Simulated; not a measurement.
Ac IV, 86 electrons, occupied as [Rn].

Calculated with a radial shooting solver on a logarithmic mesh with Libxc functionals: scalar-relativistic Kohn-Sham, BLYP, spin-unpolarised, spherical densities, finite nucleus; Fermi nuclear charge, rms radius 5.6697 fm.

Energy parts (hartree):
| part | energy |
|---|---|
| total | -25691.4066 |
| kinetic | 29791.5915 |
| electron-nucleus | -64601.7520 |
| Hartree | 9563.9744 |
| exchange-correlation | -445.2205 |

Orbitals (lengths in bohr, moments of r in powers of bohr; <r^-3> diverges for s and p1/2; r(90%) holds 90 % of the orbital's charge):
orbital	occ.	eigenvalue (hartree)	r(90%)	<r^4>	<r^-3>	<1/r>
1s	2	-3932.936	0.0264	2.334e-07	-	115.7
2s	2	-726.8072	0.0939	0.00003247	-	27.25
2p	6	-610.8752	0.0909	0.00002863	41310	23.16
3s	2	-181.8488	0.228	0.001149	-	10.07
3p	6	-149.3639	0.238	0.001339	9891	8.909
3d	10	-119.6345	0.223	0.001031	1131	8.297
4s	2	-45.77375	0.483	0.02373	-	4.381
4p	6	-35.14291	0.524	0.03253	2551	3.884
4d	10	-23.92432	0.559	0.04158	263.8	3.507
4f	14	-11.85376	0.590	0.05184	57.69	3.154
5s	2	-10.44453	1.01	0.4570	-	1.944
5p	6	-7.23284	1.15	0.7575	572.3	1.680
5d	10	-3.73982	1.40	1.680	46.64	1.372
6s	2	-2.27569	2.25	11.26	-	0.8245
6p	6	-1.50777	2.76	25.15	93.62	0.6671

The highest occupied level is 6p at -41.028 eV. The electron density at the nucleus is 5.312e+06 e/bohr^3 (large components only). For comparison, the ionisation energy in NIST's Atomic Spectra Database is 45 eV (semi-empirical). In exact Kohn-Sham theory the highest level is minus the ionisation energy, but local and semilocal functionals leave it too shallow, through self-interaction and a potential that decays too fast; potentials with the right tail come closer. Summed over all electrons, <r^2> = 52.19 bohr^2, which gives a Langevin (diamagnetic) susceptibility term of -41.3 x 10^-6 cm^3/mol. The density falls to 0.001 e/bohr^3 at r = 3.70 bohr.

Beside tabulated values, note that scalar-relativistic runs lack spin-orbit coupling.

Timing: the run behind this took 0.17 s (wall time) on one thread (processor not recorded).
